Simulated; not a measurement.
Reactions of `C=C[SiH](N)OC`.

Computed with an electronic-structure code on PBE0-D4/def2-TZVP structures; ΔE is electronic, products minus reactants. CCSD(T)/CBS adds triple-zeta CCSD(T) − MP2 to the extrapolated MP2 energy (def2 sets, frozen cores). This one scheme is used for every species, atoms too. DFT in def2-TZVPP. Open shells (•) are unrestricted, without spin–orbit coupling. Spin–orbit coupling would lower the free atoms: a little for C, O, Si. Elements past krypton have def2 core potentials. Bonds to Br, Ge, Sn are less sure, by a few kJ/mol each and by 10 to 20 or more in all where they break to atoms, as the def2 sets lack core-valence functions. Scalar relativity is left out up to krypton. One conformer a species, not always the lowest.

```json
{"reaction": "`C=C[SiH](N)OC` + `N[SiH](O)Cl` → `C=C[Si@@H](N)O[Si@H](N)Cl` + CH₃OH", "MP2/CBS(def2) (kJ/mol)": "-19", "HF/CBS(def2) (kJ/mol)": "-23", "ωB97X-V (kJ/mol)": "-19", "PBE-D4 (kJ/mol)": "-17", "CCSD(T)/CBS(def2) (kJ/mol)": "-20"}
{"reaction": "`C=C[SiH](N)OC` + Br₂ → `CO[SiH](N)Br` + `C=CBr`", "MP2/CBS(def2) (kJ/mol)": "-159", "HF/CBS(def2) (kJ/mol)": "-141", "ωB97X-V (kJ/mol)": "-142", "PBE-D4 (kJ/mol)": "-135", "CCSD(T)/CBS(def2) (kJ/mol)": "-144"}
{"reaction": "`C=C[SiH](N)OC` + H₂O → `CO[SiH](N)O` + `C=C`", "MP2/CBS(def2) (kJ/mol)": "-103", "HF/CBS(def2) (kJ/mol)": "-129", "ωB97X-V (kJ/mol)": "-107", "PBE-D4 (kJ/mol)": "-96", "CCSD(T)/CBS(def2) (kJ/mol)": "-105"}
{"reaction": "`C=C[SiH](N)OC` + HCl → `C=C[SiH](N)Cl` + CH₃OH", "MP2/CBS(def2) (kJ/mol)": "-8", "HF/CBS(def2) (kJ/mol)": "0", "ωB97X-V (kJ/mol)": "-4", "PBE-D4 (kJ/mol)": "-11", "CCSD(T)/CBS(def2) (kJ/mol)": "-4"}
{"reaction": "`C=C[SiH](N)OC` + H–F → `C=C[SiH](F)OC` + NH₃", "MP2/CBS(def2) (kJ/mol)": "-84", "HF/CBS(def2) (kJ/mol)": "-104", "ωB97X-V (kJ/mol)": "-91", "PBE-D4 (kJ/mol)": "-83", "CCSD(T)/CBS(def2) (kJ/mol)": "-87"}
{"reaction": "`C=C[SiH](N)OC` + `B[NH][GeH3]` → `B[N]([GeH3])C=C` + `CO[SiH2]N`", "MP2/CBS(def2) (kJ/mol)": "42", "HF/CBS(def2) (kJ/mol)": "52", "ωB97X-V (kJ/mol)": "45", "PBE-D4 (kJ/mol)": "39", "CCSD(T)/CBS(def2) (kJ/mol)": "45"}
{"reaction": "`C=C[SiH](N)OC` + `CO[SiH](O)F` → `C=C[Si@@H](OC)O[Si@H](F)OC` + NH₃", "MP2/CBS(def2) (kJ/mol)": "-72", "HF/CBS(def2) (kJ/mol)": "-73", "ωB97X-V (kJ/mol)": "-73", "PBE-D4 (kJ/mol)": "-67", "CCSD(T)/CBS(def2) (kJ/mol)": "-74"}
{"reaction": "`C=C[SiH](N)OC` → 3 C• + 9 H• + N• + O• + Si•", "MP2/CBS(def2) (kJ/mol)": "5921", "HF/CBS(def2) (kJ/mol)": "4260", "ωB97X-V (kJ/mol)": "5850", "PBE-D4 (kJ/mol)": "5935", "CCSD(T)/CBS(def2) (kJ/mol)": "5841"}
{"reaction": "`C=C[SiH](N)OC` + H₂ → `C=C[SiH2]N` + CH₃OH", "MP2/CBS(def2) (kJ/mol)": "104", "HF/CBS(def2) (kJ/mol)": "84", "ωB97X-V (kJ/mol)": "95", "PBE-D4 (kJ/mol)": "90", "CCSD(T)/CBS(def2) (kJ/mol)": "97"}
{"reaction": "`C=C[SiH](N)OC` + `[NH2][Sn]([F])([F])[F]` → `CO[SiH](N)N` + `C=[CH][Sn]([F])([F])[F]`", "MP2/CBS(def2) (kJ/mol)": "-62", "HF/CBS(def2) (kJ/mol)": "-64", "ωB97X-V (kJ/mol)": "-60", "PBE-D4 (kJ/mol)": "-57", "CCSD(T)/CBS(def2) (kJ/mol)": "-61"}
```

Largest T1 diagnostic: 0.014, for `C=[CH][Sn]([F])([F])[F]`.

Wall times of runs on species here (2 to 21 atoms): PBE-D4/def2-TZVPP single point (25 runs), 0.1 to 19 s each on 2 to 4 threads, plus one NVIDIA H100 GPU for 6 of the runs; PBE0-D4/def2-TZVPP single point (25 runs), 0.05 to 25 s each on 2 to 4 threads, plus one NVIDIA H100 GPU for 6 of the runs; wB97X-V/def2-TZVPP single point (25 runs), 0.15 to 31 s each on 2 to 4 threads, plus one NVIDIA H100 GPU for 6 of the runs; CCSD(T)/def2-TZVPP single point (25 runs), 0.1 s to 6.7 min each on 2 to 4 threads, plus one NVIDIA H100 GPU for 8 of the runs; PBE0-D4/def2-TZVP relaxation (25 runs), 0.15 s to 1.7 min each on 2 to 4 threads, plus one NVIDIA H100 GPU for 8 of the runs; PBE0-D4/def2-TZVP vibrational analysis (17 runs), 0.15 s to 5.3 min each on 2 to 4 threads. They ran on various AMD EPYC and Arm Neoverse processors (where recorded). Some hosts and some GPUs were shared, and the program was a development build.
